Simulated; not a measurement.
Reactions of C₂H₃FSn, SMILES `C#[C][SnH2][F]`.

Calculated with an electronic-structure code (gas phase, PBE0-D4/def2-TZVP geometries, no zero-point term in ΔE). CCSD(T)/CBS adds triple-zeta CCSD(T) − MP2 to the extrapolated MP2 energy (def2 sets, frozen cores). This one scheme is used for every species, atoms too. DFT in def2-TZVPP. B3LYP here is the variant with VWN-RPA as its local correlation; programs differ in this. Open shells (•) are unrestricted, without spin–orbit coupling. Spin–orbit coupling would lower the free atoms: a little for F. def2 core potentials past Kr. Bonds to As, Sn are less sure, by a few kJ/mol each and by 10 to 20 or more in all where they break to atoms, as the def2 sets lack core-valence functions. Scalar relativity is left out up to krypton. Each species was taken in one conformer, which may not be the lowest.

```
                                                           reaction  ωB97X-V (kcal/mol)  B3LYP-D4 (kcal/mol)  CCSD(T)/CBS(def2) (kcal/mol)
                  `C#[C][SnH2][F]` + NH₃ → `[NH2][SnH2][F]` + `C#C`                 2.0                  1.7                           2.4
                     `C#[C][SnH2][F]` + F• → `C#[C][SnH][F]`• + H–F               -57.6                -61.7                         -61.0
                  `C#[C][SnH2][F]` + CH₄ → `C#[C][SnH2][CH3]` + H–F                19.6                 19.8                          16.3
            `C#[C][SnH2][F]` + `[AsH3]` → `[F][SnH2][AsH2]` + `C#C`                -9.1                -11.5                         -10.3
`C#[C][SnH2][F]` + `[AlH2][SiH3]` → `C#C[SiH2][AlH2]` + `[F][SnH3]`                -4.0                 -5.4                          -3.1
                    `C#[C][SnH2][F]` + H–F → `[F][SnH2][F]` + `C#C`               -11.9                -12.1                          -9.3
                      `C#[C][SnH2][F]` + H• → `C#[C][SnH][F]`• + H₂               -27.6                -33.7                         -28.7
                             `C#[C][SnH2][F]` → F• + `C#[C][SnH2]`•               120.2                115.6                         122.4
```

Largest T1 diagnostic: 0.019, for `C#[C][SnH2]`•.

Wall times of runs on species here (2 to 10 atoms): PBE0-D4/def2-TZVPP single point (16 runs), 0.05 to 6.5 s each; wB97X-V/def2-TZVPP single point (16 runs), 0.15 to 17 s each; PBE0-D4/def2-TZVP relaxation (16 runs), 0.15 s to 2.5 min each; PBE0-D4/def2-TZVP vibrational analysis (15 runs), 0.15 s to 4.1 min each. They ran on 2 to 4 threads of various AMD EPYC, Arm Neoverse and Intel Xeon processors (where recorded). Some hosts were shared, so the times are rough. The program was a development build.
